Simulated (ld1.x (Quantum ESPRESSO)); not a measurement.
## Transferability test, TM potential for At

* Element: astatine (At)
* Generator: ld1.x (Quantum ESPRESSO) 7.5
* Type: norm-conserving Troullier–Martins (Kleinman–Bylander form)
* Functional: BP86
* Relativity: fully relativistic
* Frozen core: [Xe] 4f14 5d10
* Valence charge: 7
* Reference configuration: 6s2 6p3.5 (charge +1.5)
* Partial waves: 6p (bound): rc 2.30 bohr; 6d channel at 2.25 Ry: rc 2.40 bohr; 6s (bound): rc 1.80 bohr
* Local potential: the s channel
* Core correction: a·sin(br)/r model core, default radius (core density twice the valence density)

Open shells are filled in proportion to 2j + 1 (rel_dist='average').

Energies are relative to the spin-unpolarised reference configuration 6s2 6p3.5; without spin polarisation the order of configurations can differ from experiment.

| valence configuration | charge | ΔE all-electron (eV) | error AE − PS (meV) |
| --- | --- | --- | --- |
| 6s2 6p5 | 0 | -19.294 | -8.3 |
| 6s2 6p4 | +1 | -8.462 | -1.7 |
| 6s2 6p3 | +2 | 10.626 | -2.8 |
| 6s2 6p5.3 | -0.3 | -21.073 | -9.7 |
| 6s1 6p6 | 0 | -6.763 | -11 |

(1) What are ΔE and the potential's error for 6s1 6p5?

(2) What are ΔE and the potential's error for 6s2 6p2?

Levels in the configuration 6s1 6p6:

```
   level  all-electron (eV)  pseudo (eV)
6s j=1/2            -20.306      -20.332
6p j=1/2             -9.702       -9.712
6p j=3/2             -6.579       -6.577
```

## Answers

(1) ΔE = 4.733 eV all-electron; the error (AE − PS) is -15 meV.

(2) ΔE = 38.696 eV all-electron; the error (AE − PS) is -37 meV.

Cost: the run behind this took 2 s of wall time on one thread (processor not recorded).
